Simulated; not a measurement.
A set of 12 reactions (ligand exchange), with CCSD(T)/CBS values in kJ/mol:

```tsv
reaction	ΔE
`[NH2][Sn]([NH2])([Cl])[Cl]` + H–F → `[NH2][Sn]([F])([Cl])[Cl]` + NH₃	-37.5
`[F][GeH2][AlH2]` + `CBN` → `CB[NH][AlH2]` + `[F][GeH3]`	-57.5
`O[Si](O)([SiH3])O[SiH3]` + H–F → `O[Si](O)(F)O[SiH3]` + SiH₄	-170.2
`C=C(S)[SiH2][SiH3]` + `OBO` → `OBO[SiH2][SiH3]` + `C=CS`	-75.8
`I[CH2][Al]1[CH2][CH2]1` + HBr → `[Br][Al]1[CH2][CH2]1` + `CI`	-142.1
`FB[SiH2]Cl` + `CC(=O)O` → `CC(=O)OBF` + `[SiH3]Cl`	-144.9
`B[SiH](C)CF` + `C=N` → `B[SiH](C)N=C` + `CF`	-56.8
`C=NC(F)[SiH2]N` + `N[SiH](S)Cl` → `N[SiH2]S[SiH](N)Cl` + `C=NCF`	-89.1
`F[CH](F)[GeH2][SiH3]` + H–F → `[F][GeH2][SiH3]` + `FCF`	-81.1
`B[SiH](C)CF` + HCl → `B[SiH](C)Cl` + `CF`	-120.4
`[Cl][Zn][Cl]` + `CCO` → `CC[O][Zn][Cl]` + HCl	101.1
`Cl[Si](Cl)(Cl)[TeH]` + `S[SiH2]Cl` → `Cl[SiH2]S[Si](Cl)(Cl)Cl` + H₂Te	-4.9
```

Program: an electronic-structure code. Geometries: PBE0-D4/def2-TZVP. ΔE: electronic, gas phase. CCSD(T)/CBS adds triple-zeta CCSD(T) − MP2 to the extrapolated MP2 energy (def2 sets, frozen cores). This one scheme is used for every species. Functionals use def2-TZVPP. B3LYP here is the variant with VWN-RPA as its local correlation; programs differ in this. Elements past krypton have def2 core potentials. For Br, Ge, I, Sn, Te outer-core shells are correlated without core-valence functions, which leaves a few kJ/mol of doubt a bond. Scalar relativity is left out up to krypton. Each species was taken in one conformer, which may not be the lowest. Close contacts that the SMILES don't draw, and that count in the energies: H···Al 1.95 Å in `CB[NH][AlH2]`; Al···I 2.87 Å in `I[CH2][Al]1[CH2][CH2]1`.

Problem. Give the mean, mean absolute and largest difference (level minus CCSD(T)/CBS, kJ/mol) for: PBE-D4, r2SCAN-D4, PBE0-D4, B3LYP-D4, B2PLYP, PBE, r2SCAN, SCS-MP2/def2-TZVPP, CCSD/def2-TZVPP, CCSD(T)/def2-TZVPP, HF/def2-QZVPP, MP2/def2-QZVPP, SCS-MP2/def2-QZVPP, CCSD/CBS(def2). (An estimate is asked.)

Solution. Computed: 
```json
{"level": "PBE-D4", "mean": "6.2", "mean absolute": "8.4", "largest": "25.5"}
{"level": "r2SCAN-D4", "mean": "-2.4", "mean absolute": "3.0", "largest": "-10.6"}
{"level": "PBE0-D4", "mean": "3.2", "mean absolute": "4.8", "largest": "14.9"}
{"level": "B3LYP-D4", "mean": "-1.9", "mean absolute": "3.9", "largest": "-9.4"}
{"level": "B2PLYP", "mean": "-4.1", "mean absolute": "6.0", "largest": "-14.6"}
{"level": "PBE", "mean": "5.6", "mean absolute": "8.5", "largest": "19.1"}
{"level": "r2SCAN", "mean": "-2.5", "mean absolute": "3.5", "largest": "-11.8"}
{"level": "SCS-MP2/def2-TZVPP", "mean": "-5.5", "mean absolute": "5.9", "largest": "-12.4"}
{"level": "CCSD/def2-TZVPP", "mean": "-2.6", "mean absolute": "3.9", "largest": "-9.3"}
{"level": "CCSD(T)/def2-TZVPP", "mean": "-1.3", "mean absolute": "2.7", "largest": "-6.7"}
{"level": "HF/def2-QZVPP", "mean": "-14.3", "mean absolute": "20.5", "largest": "-43.7"}
{"level": "MP2/def2-QZVPP", "mean": "-3.3", "mean absolute": "4.7", "largest": "-8.6"}
{"level": "SCS-MP2/def2-QZVPP", "mean": "-5.2", "mean absolute": "5.3", "largest": "-11.7"}
{"level": "CCSD/CBS(def2)", "mean": "-1.2", "mean absolute": "2.8", "largest": "-5.8"}
```

The largest T1 diagnostic in the set is 0.015, for `CC[O][Zn][Cl]` (customary mark 0.02).

CCSD(T)/CBS is a level of theory with its own doubt, and the functionals carry their triple-zeta basis error, so these figures describe this set and don't rank the functionals.

Wall-clock times of runs on species here (2 to 14 atoms): PBE-D4/def2-TZVPP single point (43 runs), 0.2 to 7.5 s each on 2 to 4 threads, plus one NVIDIA H100 GPU for 4 of the runs; B3LYP-D4/def2-TZVPP single point (43 runs), 0.25 to 28 s each on 2 to 4 threads, plus one NVIDIA H100 GPU for 4 of the runs; r2SCAN-D4/def2-TZVPP single point (43 runs), 0.5 to 17 s each on 2 to 4 threads, plus one NVIDIA H100 GPU for 4 of the runs; MP2/def2-QZVPP single point (28 runs), 3.2 to 54 s each on 2 to 4 threads, plus one NVIDIA H100 GPU for 5 of the runs; CCSD(T)/def2-QZVPP single point (13 runs), 0.75 s to 5.6 min each on 2 to 4 threads, plus one NVIDIA H100 GPU for one of the runs; PBE0-D4/def2-TZVP vibrational analysis (34 runs), 1.2 s to 8.9 min each on 2 to 4 threads. They ran on various AMD EPYC, Arm Neoverse and Intel Xeon processors (where recorded). Some hosts and some GPUs were shared, so the times are rough. The program was a development build.
